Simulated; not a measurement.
The numbers below are computed, except where a source is named.
All-electron atom: Yb29+ in [Ar] 3d10 4s1 4p6 4d5 5p1 (not the ground configuration). Code: a radial shooting solver on a logarithmic mesh with Libxc functionals. Model: scalar-relativistic Kohn-Sham, LDA (Slater exchange, Perdew-Zunger correlation), spin-unpolarised, spherical densities, finite nucleus; Fermi nuclear charge, rms radius 5.3108 fm.

Radial electron density D(r) = 4 pi r^2 rho(r):

r (bohr),D(r) (e/bohr)
0.003006,30.00
0.003883,41.17
0.005056,54.98
0.006531,69.46
0.008505,83.23
0.01099,92.34
0.01419,94.64
0.01848,90.20
0.02387,84.86
0.03108,87.99
0.04015,103.9
0.05228,123.0
0.06753,124.2
0.08794,105.5
0.1136,95.80
0.1479,108.5
0.1911,105.7
0.2488,66.88
0.3214,40.38
0.4185,39.66
0.5406,28.02
0.7039,9.895
0.9093,2.843
1.184,0.6227
1.529,0.04952
1.991,0.0007155

D(r) has 4 maxima, at r = 0.0135, 0.0604, 0.167, 0.405 bohr, and minima at 0.0257, 0.110, 0.351 bohr, inside which lie 1.91, 11.08, 29.50 electrons.

Run time: the run behind this needed 0.15 s on one thread of Arm Neoverse N1. The host was shared, so the time is rough.
